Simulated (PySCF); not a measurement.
# Correlation energy of At (astatine, neutral)

Starting occupation: [Xe] 4f14 5d10 6s2 6p5, 6p1/2 with m_j = -1/2, +1/2, 6p3/2 with m_j = -1/2, +1/2, +3/2. Computed with PySCF 2.14 in x2c-TZVPPall-2c with one added diffuse shell each of s, p, d, f type (12s12p10d4f, 126 functions), with X2C-1e with screened-nucleus spin-orbit coupling, Gaussian nucleus. Frozen: [Xe] 4f14; 17 electrons correlated; the 44 highest virtual spinors left out.

MP2 pair energies summed by pair of shells (mhartree):

```tsv
pair	energy	share (%)
5d3/2-5d5/2	-120.14	24.2
5d5/2-5d5/2	-88.15	17.8
5d3/2-5d3/2	-37.98	7.7
5d5/2-6p3/2	-33.90	6.8
6p1/2-6p3/2	-30.74	6.2
5d5/2-6s1/2	-30.72	6.2
5d5/2-6p1/2	-26.29	5.3
6p3/2-6p3/2	-22.28	4.5
6p3/2-6s1/2	-20.68	4.2
5d3/2-6p3/2	-20.21	4.1
5d3/2-6s1/2	-19.59	4.0
5d3/2-6p1/2	-17.54	3.5
6p1/2-6s1/2	-12.31	2.5
6p1/2-6p1/2	-9.61	1.9
6s1/2-6s1/2	-5.81	1.2
```

Total MP2 correlation energy: -495.95 mhartree.

The virtual space was cut to 110 spinors, which keep -494.89 of the -495.95 mhartree of MP2 correlation.

| level | correlation energy (mhartree) |
| --- | --- |
| CCSD | -462.14 |

Diagnostics: T1 = 0.0046, largest double amplitude 0.037.

Cost of the coupled-cluster step: 230 s of wall time on 4 threads of Neoverse-V2 (shared host), for 17 occupied and 110 virtual spinors.

Iterations:

```
Init t2, MP2 energy = -0.494888338891122
CCSD nocc = 17, nmo = 127
Init t2, MP2 energy = -0.494888338891122
Init E_corr(GCCSD) = -0.494888338891122
cycle = 1  E_corr(GCCSD) = -0.450977812143662  dE = 0.0439105267  norm(t1,t2) = 0.0576292
cycle = 2  E_corr(GCCSD) = -0.462438882347568  dE = -0.0114610702  norm(t1,t2) = 0.0138059
cycle = 3  E_corr(GCCSD) = -0.461568643925401  dE = 0.000870238422  norm(t1,t2) = 0.00452731
cycle = 4  E_corr(GCCSD) = -0.462168400666497  dE = -0.000599756741  norm(t1,t2) = 0.00162684
cycle = 5  E_corr(GCCSD) = -0.462154031169703  dE = 1.43694968e-05  norm(t1,t2) = 0.000304277
cycle = 6  E_corr(GCCSD) = -0.462137185613536  dE = 1.68455562e-05  norm(t1,t2) = 8.34633e-05
cycle = 7  E_corr(GCCSD) = -0.462140566374507  dE = -3.38076097e-06  norm(t1,t2) = 2.68137e-05
cycle = 8  E_corr(GCCSD) = -0.462141048650087  dE = -4.8227558e-07  norm(t1,t2) = 5.37767e-06
cycle = 9  E_corr(GCCSD) = -0.462140841941402  dE = 2.06708685e-07  norm(t1,t2) = 1.73737e-06
cycle = 10  E_corr(GCCSD) = -0.462140865013098  dE = -2.30716957e-08  norm(t1,t2) = 4.86972e-07
cycle = 11  E_corr(GCCSD) = -0.462140859047514  dE = 5.96558336e-09  norm(t1,t2) = 1.1871e-07
GCCSD converged
E(GCCSD) = -22898.34945545682  E_corr = -0.4621408590475144
```

This basis was not built for core-valence correlation, so the inner-shell part is incomplete.
